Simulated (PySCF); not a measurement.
**C₆ coefficients of unlike pairs at PBE0**

Calculated with PySCF 2.14 from the dipole response of each species, C₆(A,B) = (3/π) ∫ α_A(iu) α_B(iu) du, in atomic units, from isotropic polarisabilities. For ions this is the dispersion term alone; charge-induced terms of lower order in 1/R come first.

```
species                configuration                                        basis      relativity  α (bohr³)  C₆ (like pair)
     O⁺            [He] 2s2 2p3 (4S)                       dyall-av3z (15s9p3d2f)   spin-free X2C      2.628           5.121
     Ge       [Ar] 3d10 4s2 4p2 (3P)      aug-cc-pVTZ-PP with ECP10MDF (6s5p4d2f)  core potential      43.39           377.1
   Os³⁺           [Xe] 4f14 5d5 (6S)  aug-cc-pVQZ-PP with ECP60MDF (7s7p6d4f3g2h)  core potential      6.928           37.46
     At  [Xe] 4f14 5d10 6s2 6p5 (2P)        aug-cc-pVDZ-PP with ECP60MDF (5s4p3d)  core potential      38.20           457.1
```

**Question.** Estimate C₆ for Os³⁺ with Ge.

**Answer.** The integral gives 98.29. The combination rule 2 C_A C_B / (C_A α_B/α_A + C_B α_A/α_B) gives 95.83 and the geometric mean 118.9.

No spin-orbit coupling is included.

The other pairs:

```
    pair     C₆
At, Os³⁺  118.3
  At, O⁺  44.27
  At, Ge  407.3
  Ge, O⁺  36.89
Os³⁺, O⁺  13.84
```
